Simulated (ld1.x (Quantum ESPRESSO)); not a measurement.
## PBE TM dataset for Os (Z = 76), fully relativistic all-electron reference.

The input file (ld1.x (Quantum ESPRESSO) 7.5):

```
&input
   title='Os', zed=76., rel=2, dft='PBE', iswitch=3,
   config='[Xe] 4f14 5d5 6s0 6p0', rel_dist='average',
   nld=5, rlderiv=1.85, eminld=-11.0, emaxld=5.0, deld=0.04
 /
 &inputp
   pseudotype=2, tm=.true., lloc=0,
   nlcc=.true., rcore=1.10,
   file_pseudopw='Os.UPF', file_wfcaegen='ae.wfc', file_wfcncgen='nc.wfc', file_beta='beta', file_chi='chi'
 /
3
5P  2  1   6.00   0.00  1.15  1.15  0.0
5D  3  2   5.00   0.00  1.70  1.70  0.0
5S  1  0   2.00   0.00  1.15  1.15  0.0
 &test
   configts(1)='5s2 5p6 5d5 6s0 6p0'
 /
```

Command:

```bash
ld1.x < Os.in > Os.out
```

Resulting log (shortened: banner, matrices, multipoles, cross overlaps and the repeated all-electron block are left out):

```
Program LD1 v.7.5
     --------------------------- All-electron run ----------------------------

     Os
     dirac relativistic calculation

     atomic number is 76.00
     dft =PBE   lsd =0 sic =0 latt =0  beta=0.20 tr2=1.0E-14
     Exchange-correlation= PBE
                           (   1   4   3   4   0   0   0)
     mesh =1275 r(mesh) =  98.91557 a.u. xmin = -7.00 dx = 0.01250
     1 Ry =  13.60569312 eV, c = 137.03599908

     n l j   nl                  e(Ry)          e(Ha)          e(eV)
     Spin orbit split results
     1 0 0.5 1S 1( 2.00)     -5424.2848     -2712.1424    -73801.1541
     2 0 0.5 2S 1( 2.00)      -945.8580      -472.9290    -12869.0534
     2 1 0.5 2P 1( 2.00)      -905.5386      -452.7693    -12320.4801
     2 1 1.5 2P 1( 4.00)      -792.9799      -396.4900    -10789.0416
     3 0 0.5 3S 1( 2.00)      -221.8371      -110.9186     -3018.2480
     3 1 0.5 3P 1( 2.00)      -203.8337      -101.9169     -2773.2991
     3 1 1.5 3P 1( 4.00)      -179.2870       -89.6435     -2439.3243
     4 0 0.5 4S 1( 2.00)       -48.6040       -24.3020      -661.2908
     4 1 0.5 4P 1( 2.00)       -41.0536       -20.5268      -558.5622
     4 1 1.5 4P 1( 4.00)       -35.2882       -17.6441      -480.1201
     3 2 1.5 3D 1( 4.00)      -149.1928       -74.5964     -2029.8719
     3 2 2.5 3D 1( 6.00)      -143.8768       -71.9384     -1957.5431
     5 0 0.5 5S 1( 2.00)        -8.9649        -4.4825      -121.9739
     5 1 0.5 5P 1( 2.00)        -6.6301        -3.3151       -90.2074
     5 1 1.5 5P 1( 4.00)        -5.7189        -2.8595       -77.8101
     4 2 1.5 4D 1( 4.00)       -22.9158       -11.4579      -311.7855
     4 2 2.5 4D 1( 6.00)       -21.8480       -10.9240      -297.2577
     4 3 2.5 4F 1( 6.00)        -6.1913        -3.0956       -84.2364
     4 3 3.5 4F 1( 8.00)        -5.9849        -2.9924       -81.4285
     5 2 1.5 5D 1( 2.00)        -2.6258        -1.3129       -35.7257
     5 2 2.5 5D 1( 3.00)        -2.5322        -1.2661       -34.4519
     6 0 0.5 6S 1( 0.00)        -2.2358        -1.1179       -30.4199
     6 1 0.5 6P 1( 0.00)        -1.7137        -0.8568       -23.3161
     6 1 1.5 6P 1( 0.00)        -1.5870        -0.7935       -21.5920
     Averaged results
     1 0     1S 1( 2.00)     -5424.2848     -2712.1424    -73801.1541
     2 0     2S 1( 2.00)      -945.8580      -472.9290    -12869.0534
     2 1     2P 1( 6.00)      -830.4995      -415.2497    -11299.5211
     3 0     3S 1( 2.00)      -221.8371      -110.9186     -3018.2480
     3 1     3P 1( 6.00)      -187.4693       -93.7346     -2550.6492
     4 0     4S 1( 2.00)       -48.6040       -24.3020      -661.2908
     4 1     4P 1( 6.00)       -37.2100       -18.6050      -506.2675
     3 2     3D 1(10.00)      -146.0032       -73.0016     -1986.4746
     5 0     5S 1( 2.00)        -8.9649        -4.4825      -121.9739
     5 1     5P 1( 6.00)        -6.0227        -3.0113       -81.9425
     4 2     4D 1(10.00)       -22.2751       -11.1376      -303.0688
     4 3     4F 1(14.00)        -6.0733        -3.0367       -82.6319
     5 2     5D 1( 5.00)        -2.5696        -1.2848       -34.9614
     6 0     6S 1( 0.00)        -2.2358        -1.1179       -30.4199
     6 1     6P 1( 0.00)        -1.6292        -0.8146       -22.1667

     final scf error:  5.2E-15 reached in  23 iterations

     Etot =  -34559.489408 Ry,  -17279.744704 Ha, -470205.807369 eV

     Ekin =   39243.061802 Ry,   19621.530901 Ha,  533929.056090 eV
     Encl =  -86444.832681 Ry,  -43222.416341 Ha,-1176141.865530 eV
     Eh   =   13322.231099 Ry,    6661.115549 Ha,  181258.188044 eV
     Exc  =    -679.949628 Ry,    -339.974814 Ha,   -9251.185974 eV

     normalization and overlap integrals

     s(1S/1S) =  1.000000  <r> =   0.0177  <r2> =    0.0004  r(max) =   0.0110
     s(2S/2S) =  1.000000  <r> =   0.0742  <r2> =    0.0066  r(max) =   0.0636
     s(2P/2P) =  1.000000  <r> =   0.0613  <r2> =    0.0047  r(max) =   0.0477
     s(2P/2P) =  1.000000  <r> =   0.0695  <r2> =    0.0059  r(max) =   0.0540
     s(3S/3S) =  1.000000  <r> =   0.1933  <r2> =    0.0429  r(max) =   0.1794
     s(3P/3P) =  1.000000  <r> =   0.1835  <r2> =    0.0393  r(max) =   0.1685
     s(3P/3P) =  1.000000  <r> =   0.1986  <r2> =    0.0458  r(max) =   0.1816
     s(4S/4S) =  1.000000  <r> =   0.4317  <r2> =    0.2106  r(max) =   0.4042
     s(4P/4P) =  1.000000  <r> =   0.4357  <r2> =    0.2163  r(max) =   0.4042
     s(4P/4P) =  1.000000  <r> =   0.4693  <r2> =    0.2505  r(max) =   0.4357
     s(3D/3D) =  1.000000  <r> =   0.1734  <r2> =    0.0353  r(max) =   0.1432
     s(3D/3D) =  1.000000  <r> =   0.1781  <r2> =    0.0371  r(max) =   0.1469
     s(5S/5S) =  1.000000  <r> =   1.0043  <r2> =    1.1319  r(max) =   0.9110
     s(5P/5P) =  1.000000  <r> =   1.0934  <r2> =    1.3506  r(max) =   0.9697
     s(5P/5P) =  1.000000  <r> =   1.1889  <r2> =    1.5967  r(max) =   1.0584
     s(4D/4D) =  1.000000  <r> =   0.4824  <r2> =    0.2696  r(max) =   0.4303
     s(4D/4D) =  1.000000  <r> =   0.4937  <r2> =    0.2822  r(max) =   0.4412
     s(4F/4F) =  1.000000  <r> =   0.5519  <r2> =    0.3753  r(max) =   0.4042
     s(4F/4F) =  1.000000  <r> =   0.5600  <r2> =    0.3867  r(max) =   0.4093
     s(5D/5D) =  1.000000  <r> =   1.5833  <r2> =    2.9008  r(max) =   1.3090
     s(5D/5D) =  1.000000  <r> =   1.6284  <r2> =    3.0677  r(max) =   1.3421
     s(6S/6S) =  1.000000  <r> =   2.4627  <r2> =    6.7655  r(max) =   2.2407
     s(6P/6P) =  1.000000  <r> =   2.8478  <r2> =    9.0578  r(max) =   2.5709
     s(6P/6P) =  1.000000  <r> =   3.0456  <r2> =   10.3433  r(max) =   2.7712

     ------------------------ End of All-electron run ------------------------

     --------------------- Generating NC pseudopotential ---------------------

      Generating local pot.: lloc=0, matching radius rcloc =   1.1500

      Computing core charge for nlcc:

       r > 1.11 : true rho core
       r < 1.11 : rho core = a sin(br)/r    a=   6.81  b=   2.45

      Integrated core pseudo-charge :   3.92

     Fully relativistic calculation: |psi|^2

     Wfc 5P LC norm =  0.99958816 SC norm =  0.00041137 missing  0.00000046

     Wfc 5P LC norm =  0.99964736 SC norm =  0.00035011 missing  0.00000253

     Wfc 5D LC norm =  0.99980230 SC norm =  0.00019754 missing  0.00000016

     Wfc 5D LC norm =  0.99981292 SC norm =  0.00017549 missing  0.00001159

      Wfc   5P  rcut= 1.155  Using Troullier-Martins method

      Wfc   5P  rcut= 1.155  Using Troullier-Martins method

      Wfc   5D  rcut= 1.681  Using Troullier-Martins method

      Wfc   5D  rcut= 1.681  Using Troullier-Martins method

     ------------------- End of pseudopotential generation -------------------

     Computing logarithmic derivative in   1.84603
     Computing logarithmic derivative in   1.84603
     Computing the partial wave expansion
       no projector for channel:   0
     R is outside the sphere for l=    1 j= 0.50
     R is outside the sphere for l=    1 j= 1.50
     R is outside the sphere for l=    2 j= 1.50
     R is outside the sphere for l=    2 j= 2.50

     ---------------------- Testing the pseudopotential ----------------------

     Os
     dirac relativistic calculation

     atomic number is 76.00   valence charge is 16.00
     dft =PBE   lsd =0 sic =0 latt =0  beta=0.20 tr2=1.0E-14
     mesh =1275 r(mesh) =  98.91557 xmin = -7.00 dx = 0.01250

     n l  j  nl             e AE (Ry)       e PS (Ry)    De AE-PS (Ry)
     1 0 0.5 5S   1( 2.00)       -8.96491       -8.96500        0.00008
     2 1 0.5 5P   1( 2.00)       -6.63012       -6.63012        0.00000
     2 1 1.5 5P   1( 4.00)       -5.71894       -5.71905        0.00011
     3 2 1.5 5D   1( 2.00)       -2.62579       -2.62577       -0.00002
     3 2 2.5 5D   1( 3.00)       -2.53216       -2.53218        0.00002
     2 0 0.5 6S   1( 0.00)       -2.23582       -2.26075        0.02493  !
     3 1 0.5 6P   1( 0.00)       -1.71370       -1.73656        0.02286  !
     3 1 1.5 6P   1( 0.00)       -1.58698       -1.59190        0.00492

     eps = 7.0E-15  iter = 21

     Etot =  -34559.489408 Ry,  -17279.744704 Ha, -470205.807369 eV
     Etotps =  -185.022842 Ry,     -92.511421 Ha,   -2517.364013 eV

     Ekin =      54.675137 Ry,      27.337568 Ha,     743.893135 eV
     Encl =    -335.711737 Ry,    -167.855868 Ha,   -4567.590868 eV
     Ehrt =     116.514743 Ry,      58.257371 Ha,    1585.263833 eV
     Ecxc =     -25.173214 Ry,     -12.586607 Ha,    -342.499030 eV
     (Ecc =      -5.331624 Ry,      -2.665812 Ha,     -72.540437 eV)
     Epseu=       4.672229 Ry,       2.336115 Ha,      63.568917 eV

     ---------------------- End of pseudopotential test ----------------------
```

Generation and configuration tests took about 3.7 s on one core of a shared server CPU.

Transferability test of the new file with ld1.x, input:

```
&input
   title='Os', zed=76., rel=2, dft='PBE', iswitch=2,
   config='[Xe] 4f14 5d5 6s0 6p0', rel_dist='average'
 /
 &test
   file_pseudo='Os.UPF', nconf=8,
   configts(1)='5s2 5p6 5d5 6s0 6p0',
   configts(2)='5s2 5p6 5d6 6s2 6p0',
   configts(3)='5s2 5p6 5d6 6s1 6p0',
   configts(4)='5s2 5p6 5d6 6s0 6p0',
   configts(5)='5s2 5p6 5d6 6s1 6p1',
   configts(6)='5s2 5p6 5d7 6s1 6p0',
   configts(7)='5s2 5p6 5d4 6s0 6p0',
   configts(8)='5s2 5p6 5d6.5 6s1.5 6p0'
 /
```

```bash
ld1.x < Os.test.in > Os.test.out
```

Pseudopotential blocks of its output, shortened (energy terms left out):

```
     ---------------------- Testing the pseudopotential ----------------------

     n l  j  nl             e AE (Ry)       e PS (Ry)    De AE-PS (Ry)
     1 0 0.5 5S   1( 2.00)       -8.96491       -8.96500        0.00008
     2 1 0.5 5P   1( 2.00)       -6.63012       -6.63012        0.00000
     2 1 1.5 5P   1( 4.00)       -5.71894       -5.71905        0.00011
     3 2 1.5 5D   1( 2.00)       -2.62579       -2.62577       -0.00002
     3 2 2.5 5D   1( 3.00)       -2.53216       -2.53218        0.00002
     2 0 0.5 6S   1( 0.00)       -2.23582       -2.26075        0.02493  !
     3 1 0.5 6P   1( 0.00)       -1.71370       -1.73656        0.02286  !
     3 1 1.5 6P   1( 0.00)       -1.58698       -1.59190        0.00492

     eps = 5.5E-15  iter = 20

     Etot =  -34559.489408 Ry,  -17279.744704 Ha, -470205.807369 eV
     Etotps =  -185.022842 Ry,     -92.511421 Ha,   -2517.364010 eV

     ---------------------- End of pseudopotential test ----------------------

          ---------------------- Testing the pseudopotential ----------------------

     n l  j  nl             e AE (Ry)       e PS (Ry)    De AE-PS (Ry)
     1 0 0.5 5S   1( 2.00)       -6.71297       -6.69786       -0.01512  !
     2 1 0.5 5P   1( 2.00)       -4.38750       -4.37378       -0.01373  !
     2 1 1.5 5P   1( 4.00)       -3.48835       -3.47609       -0.01226  !
     3 2 1.5 5D   1( 2.40)       -0.50717       -0.49841       -0.00876  !
     3 2 2.5 5D   1( 3.60)       -0.43021       -0.42188       -0.00833  !
     2 0 0.5 6S   1( 2.00)       -0.45228       -0.45995        0.00768  !
     3 1 0.5 6P   1( 0.00)       -0.12390       -0.12638        0.00249
     3 1 1.5 6P   1( 0.00)       -0.08352       -0.08176       -0.00176

     eps = 2.2E-15  iter = 14

     Etot =  -34563.556968 Ry,  -17281.778484 Ha, -470261.149350 eV
     Etotps =  -189.115728 Ry,     -94.557864 Ha,   -2573.050563 eV
     dEtot_ae =      -4.067561 Ry
     dEtot_ps =      -4.092886 Ry,   Delta E=       0.025326 Ry

     ---------------------- End of pseudopotential test ----------------------

          ---------------------- Testing the pseudopotential ----------------------

     n l  j  nl             e AE (Ry)       e PS (Ry)    De AE-PS (Ry)
     1 0 0.5 5S   1( 2.00)       -7.30389       -7.29438       -0.00952  !
     2 1 0.5 5P   1( 2.00)       -4.97974       -4.97114       -0.00861  !
     2 1 1.5 5P   1( 4.00)       -4.08172       -4.07415       -0.00757  !
     3 2 1.5 5D   1( 2.40)       -1.08782       -1.08261       -0.00522  !
     3 2 2.5 5D   1( 3.60)       -1.00764       -1.00271       -0.00493
     2 0 0.5 6S   1( 1.00)       -0.96597       -0.97854        0.01257  !
     3 1 0.5 6P   1( 0.00)       -0.57236       -0.58003        0.00767  !
     3 1 1.5 6P   1( 0.00)       -0.50382       -0.50370       -0.00012

     eps = 8.9E-15  iter = 13

     Etot =  -34562.852513 Ry,  -17281.426256 Ha, -470251.564741 eV
     Etotps =  -188.401241 Ry,     -94.200620 Ha,   -2563.329466 eV
     dEtot_ae =      -3.363105 Ry
     dEtot_ps =      -3.378399 Ry,   Delta E=       0.015294 Ry

     ---------------------- End of pseudopotential test ----------------------

          ---------------------- Testing the pseudopotential ----------------------

     n l  j  nl             e AE (Ry)       e PS (Ry)    De AE-PS (Ry)
     1 0 0.5 5S   1( 2.00)       -7.97246       -7.97095       -0.00151
     2 1 0.5 5P   1( 2.00)       -5.64872       -5.64732       -0.00140
     2 1 1.5 5P   1( 4.00)       -4.75063       -4.74953       -0.00109
     3 2 1.5 5D   1( 2.40)       -1.73506       -1.73458       -0.00048
     3 2 2.5 5D   1( 3.60)       -1.65100       -1.65063       -0.00038
     2 0 0.5 6S   1( 0.00)       -1.52818       -1.54699        0.01881  !
     3 1 0.5 6P   1( 0.00)       -1.07864       -1.09309        0.01445  !
     3 1 1.5 6P   1( 0.00)       -0.98489       -0.98783        0.00294

     eps = 9.8E-15  iter = 17

     Etot =  -34561.609021 Ry,  -17280.804510 Ha, -470234.646171 eV
     Etotps =  -187.142179 Ry,     -93.571090 Ha,   -2546.199059 eV
     dEtot_ae =      -2.119613 Ry
     dEtot_ps =      -2.119337 Ry,   Delta E=      -0.000276 Ry

     ---------------------- End of pseudopotential test ----------------------

          ---------------------- Testing the pseudopotential ----------------------

     n l  j  nl             e AE (Ry)       e PS (Ry)    De AE-PS (Ry)
     1 0 0.5 5S   1( 2.00)       -6.84299       -6.83123       -0.01176  !
     2 1 0.5 5P   1( 2.00)       -4.51800       -4.50724       -0.01076  !
     2 1 1.5 5P   1( 4.00)       -3.61911       -3.60946       -0.00964  !
     3 2 1.5 5D   1( 2.40)       -0.62823       -0.62125       -0.00698  !
     3 2 2.5 5D   1( 3.60)       -0.54937       -0.54273       -0.00664  !
     2 0 0.5 6S   1( 1.00)       -0.54002       -0.54979        0.00977  !
     3 1 0.5 6P   1( 0.33)       -0.19070       -0.19488        0.00418
     3 1 1.5 6P   1( 0.67)       -0.14295       -0.14179       -0.00116

     eps = 9.8E-15  iter = 21

     Etot =  -34563.188859 Ry,  -17281.594429 Ha, -470256.140961 eV
     Etotps =  -188.739040 Ry,     -94.369520 Ha,   -2567.925463 eV
     dEtot_ae =      -3.699451 Ry
     dEtot_ps =      -3.716198 Ry,   Delta E=       0.016748 Ry

     ---------------------- End of pseudopotential test ----------------------

          ---------------------- Testing the pseudopotential ----------------------

     n l  j  nl             e AE (Ry)       e PS (Ry)    De AE-PS (Ry)
     1 0 0.5 5S   1( 2.00)       -6.54013       -6.53250       -0.00763  !
     2 1 0.5 5P   1( 2.00)       -4.22103       -4.21410       -0.00694  !
     2 1 1.5 5P   1( 4.00)       -3.32926       -3.32316       -0.00610  !
     3 2 1.5 5D   1( 2.80)       -0.39070       -0.38671       -0.00399
     3 2 2.5 5D   1( 4.20)       -0.31923       -0.31552       -0.00372
     2 0 0.5 6S   1( 1.00)       -0.40004       -0.40911        0.00907  !
     3 1 0.5 6P   1( 0.00)       -0.09791       -0.10090        0.00299
     3 1 1.5 6P   1( 0.00)       -0.06502       -0.06450       -0.00053

     eps = 2.7E-15  iter = 14

     Etot =  -34563.534314 Ry,  -17281.767157 Ha, -470260.841119 eV
     Etotps =  -189.078597 Ry,     -94.539298 Ha,   -2572.545364 eV
     dEtot_ae =      -4.044906 Ry
     dEtot_ps =      -4.055755 Ry,   Delta E=       0.010849 Ry

     ---------------------- End of pseudopotential test ----------------------

          ---------------------- Testing the pseudopotential ----------------------

     n l  j  nl             e AE (Ry)       e PS (Ry)    De AE-PS (Ry)
     1 0 0.5 5S   1( 2.00)      -10.05345      -10.05698        0.00352
     2 1 0.5 5P   1( 2.00)       -7.70378       -7.70686        0.00309
     2 1 1.5 5P   1( 4.00)       -6.77539       -6.77820        0.00282
     3 2 1.5 5D   1( 1.60)       -3.59860       -3.60014        0.00154
     3 2 2.5 5D   1( 2.40)       -3.49513       -3.49660        0.00147
     2 0 0.5 6S   1( 0.00)       -3.00424       -3.03712        0.03288  !
     3 1 0.5 6P   1( 0.00)       -2.41433       -2.44882        0.03450  !
     3 1 1.5 6P   1( 0.00)       -2.25459       -2.26254        0.00795  !

     eps = 9.0E-15  iter = 15

     Etot =  -34556.442535 Ry,  -17278.221267 Ha, -470164.352547 eV
     Etotps =  -181.975339 Ry,     -90.987669 Ha,   -2475.900617 eV
     dEtot_ae =       3.046873 Ry
     dEtot_ps =       3.047503 Ry,   Delta E=      -0.000630 Ry

     ---------------------- End of pseudopotential test ----------------------

          ---------------------- Testing the pseudopotential ----------------------

     n l  j  nl             e AE (Ry)       e PS (Ry)    De AE-PS (Ry)
     1 0 0.5 5S   1( 2.00)       -6.62343       -6.61221       -0.01123  !
     2 1 0.5 5P   1( 2.00)       -4.30133       -4.29113       -0.01020  !
     2 1 1.5 5P   1( 4.00)       -3.40606       -3.39699       -0.00907  !
     3 2 1.5 5D   1( 2.60)       -0.44675       -0.44045       -0.00629  !
     3 2 2.5 5D   1( 3.90)       -0.37257       -0.36663       -0.00594  !
     2 0 0.5 6S   1( 1.50)       -0.42535       -0.43372        0.00837  !
     3 1 0.5 6P   1( 0.00)       -0.11034       -0.11306        0.00272
     3 1 1.5 6P   1( 0.00)       -0.07385       -0.07270       -0.00114

     eps = 2.3E-15  iter = 13

     Etot =  -34563.553267 Ry,  -17281.776634 Ha, -470261.098994 eV
     Etotps =  -189.104370 Ry,     -94.552185 Ha,   -2572.896028 eV
     dEtot_ae =      -4.063859 Ry
     dEtot_ps =      -4.081528 Ry,   Delta E=       0.017669 Ry

     ---------------------- End of pseudopotential test ----------------------
```
